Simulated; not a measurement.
Starting geometry of a relaxation: Ga(Me)3 (intended: SMILES [CH3][Ga]([CH3])[CH3]), torsions set: C2-Ga1-C6-H7 = 60 deg, C2-Ga1-C10-H11 = 60 deg.

```xyz
13

Ga    -0.0092     0.0047     0.0085
C     -1.4304    -1.4570    -0.1780
H     -1.1403    -2.1890    -0.9374
H     -2.3954    -1.0385    -0.4790
H     -1.5715    -2.0001     0.7607
C     -0.1568     1.7349    -1.0755
H     -1.0836     2.2665    -0.8415
H     -0.1686     1.5262    -2.1494
H      0.6772     2.4120    -0.8708
C      1.5894    -0.2742     1.2558
H      2.1788    -1.1470     0.9608
H      1.2604    -0.4359     2.2866
H      2.2502     0.5976     1.2592
```
Charge 0, spin multiplicity 1.

Question: Does this structure survive relaxation with PBE0/def2-TZVP, restricted, and what comes out?

Answer: After 21 energy evaluations the energy has fallen by 2.43 kcal/mol and the intended bonds are there. The end point (Cs): probably a shallow saddle point (27i cm⁻¹; another run reaches a lower structure with the same bonds). The set torsions now read 69, 49°.

Final geometry:
```xyz
13

Ga     0.0155     0.0180     0.0017
C     -1.3434    -1.4055    -0.2010
H     -1.0204    -2.1039    -0.9808
H     -2.3143    -1.0086    -0.5044
H     -1.4691    -1.9847     0.7163
C     -0.1702     1.6893    -1.0380
H     -1.0279     2.2601    -0.6676
H     -0.3702     1.4720    -2.0908
H      0.7126     2.3273    -0.9747
C      1.5300    -0.2643     1.2409
H      1.9975    -1.2374     1.0674
H      1.1657    -0.2716     2.2733
H      2.2945     0.5097     1.1579
```

Bonds are judged by distance (1.2 times the sum of covalent radii, 1.32 for bridging hydrogen, 1.5 where pieces are held stiffly; atoms across a flat four-ring of two O, N, S or halogen bridges, and doubly bridged s-block atoms, are not joined).
